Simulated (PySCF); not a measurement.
Ligands exchanged one at a time, In N(CH3)2-SH. Gas-phase values, no solvent. One relaxed conformer stands for each flexible species; it need not be the lowest. Strings in code marks are SMILES.

The four lowest singlet excitations (Tamm–Dancoff). Level of theory: ωB97X-D3(BJ)/def2-TZVP // PBE0-D3(BJ)/def2-SVP in PySCF 2.14.0. Excitations are Tamm–Dancoff values on a coarser integration grid. The basis has no diffuse functions, so Rydberg states are missing or too high.

| state | energy (eV) | wavelength (nm) | oscillator strength |
|---|---|---|---|
| S1 | 5.02 | 247 | 0.000 |
| S2 | 5.05 | 246 | 0.000 |
| S3 | 5.71 | 217 | 0.070 |
| S4 | 5.84 | 212 | 0.013 |

Question: Say which member gives these states.
(A) `[SH][In]([SH])[SH]`
(B) `C[N](C)[In]([SH])[N](C)C`
(C) `C[N](C)[In]([SH])[SH]`
(D) `C[N](C)[In]([N](C)C)[N](C)C`

Answer: A, `[SH][In]([SH])[SH]`
